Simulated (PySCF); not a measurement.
Family: organo-tetrel cages (RE)4S6. Gas-phase values, no solvent. Each species was relaxed from one start; no search for lower structures was made at this level. In the def2 sets, heavy atoms carry core potentials.

The HOMO–LUMO gap from two functionals at the same geometries (PBE-D3(BJ)/def2-SVP), both in PySCF: PBE-D3(BJ)/def2-SVP and PBE0-D3(BJ)/def2-SVP. 

| species | PBE0-D3(BJ)/def2-SVP (eV) |
|---|---|
| (CH3Si)4S6 | 6.28 |
| (C6H5Si)4S6 | 5.87 |
| (CH3Ge)4S6 | 6.09 |
| (CH3Sn)4S6 | 5.25 |
| (C6H5Sn)4S6 | 5.15 |

Problem. What does PBE-D3(BJ)/def2-SVP give for each?

Solution. 
- (CH3Si)4S6: 4.38
- (C6H5Si)4S6: 3.87
- (CH3Ge)4S6: 3.98
- (CH3Sn)4S6: 3.26
- (C6H5Sn)4S6: 3.17
Over these rows, drawn at random from the members with no instability flagged (it was tested for open shells, ions and some series alone), PBE minus PBE0-D3(BJ): mean -1.99 eV, from -2.10 eV to -1.89 eV.
